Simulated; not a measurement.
Task: Valence configurations of the radon ion Rn3+. All-electron calculation, scalar-relativistic Kohn-Sham, PBE, spin-polarised, spherical densities, finite nucleus; open shells are filled with parallel spins first (spin-orbit coupling, left out, can overturn this in heavy ions); Fermi nuclear charge, rms radius 5.6915 fm. Program: a radial shooting solver on a logarithmic mesh with Libxc functionals. Order these by energy: [Xe] 4f13 5d10 6s2 6p4; [Hg] 6p3; [Xe] 4f14 5d9 6s2 6p4; [Xe] 4f14 5d8 6s2 6p5; [Xe] 4f14 5d9 6s1 6p5; [Xe] 4f14 5d10 6s1 6p4; [Xe] 4f14 5d9.5 6s2 6p3.5.

Result: From the lowest, in eV above it: [Hg] 6p3 0.000; [Xe] 4f14 5d10 6s1 6p4 16.551; [Xe] 4f14 5d9.5 6s2 6p3.5 22.301; [Xe] 4f14 5d9 6s2 6p4 45.295; [Xe] 4f14 5d9 6s1 6p5 62.474; [Xe] 4f14 5d8 6s2 6p5 93.325; [Xe] 4f13 5d10 6s2 6p4 224.85. NIST lists [Hg] 6p3 as the ground configuration; this level of theory agrees among the configurations tried. The energies are those of spherical high-spin densities, not of single terms.

Cost: 7 timed runs behind this took 0.28 to 0.29 s of wall time each (median 0.28 s), on one thread (processor not recorded).
